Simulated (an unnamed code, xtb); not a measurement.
## Ranking isomers of C4H4BFS

6 gas-phase structures of C4H4BFS, from a drawn sample of its isomers (lower ones may exist). Each was relaxed with GFN2-xTB:

A. `FB1C=CC=C1S`, a singlet
B. `FC1=CC=C(S)B1`, a singlet
C. `FC1=CC=CB1S`, a singlet
D. `FC1=C(S)BC=C1`, a singlet
E. `FC1=CB(S)C=C1`, a singlet
F. `FC1=CBC(S)=C1`, a singlet

Task: Which do you expect lowest at r2SCAN-D4/def2-SVP, and how would the others follow?

Result: Calculated order at r2SCAN-D4/def2-SVP: A (0.000), E (0.699), C (0.996), F (2.019), D (2.287), B (2.533) eV.

Energies above the lowest of each column, in eV; the last columns are at B3LYP/def2-SVP geometries and were run for some of them only (a dash: not run or not comparable):

| structure | GFN2-xTB | HF/STO-3G | r2SCAN-D4/def2-SVP | B3LYP/def2-SVP | CCSD(T)/def2-SVP + ΔMP2/def2-TZVPP |
| --- | --- | --- | --- | --- | --- |
| A | 0.000 | 0.000 | 0.000 | 0.000 | 0.000 |
| E | 0.538 | 0.603 | 0.699 | 0.746 | 0.796 |
| C | 0.648 | 0.759 | 0.996 | 1.002 | 1.064 |
| F | 1.233 | 1.822 | 2.019 | – | – |
| D | 1.406 | 1.947 | 2.287 | – | – |
| B | 1.397 | 2.123 | 2.533 | – | – |

Every level run on A puts it lowest or level with the lowest. Flexible structures stand in one conformer each, not always the lowest. Frequencies (GFN2-xTB) were run for A, C, E alone. ΔMP2 is the change of the MP2 energy from the smaller to the larger basis.

Over these structures GFN2-xTB departs from r2SCAN-D4/def2-SVP by 0.382 eV on average once a common shift is removed. The r2SCAN-D4/def2-SVP energy: about 7.1 s on a shared host (unnamed code, xtb 6.7.1).
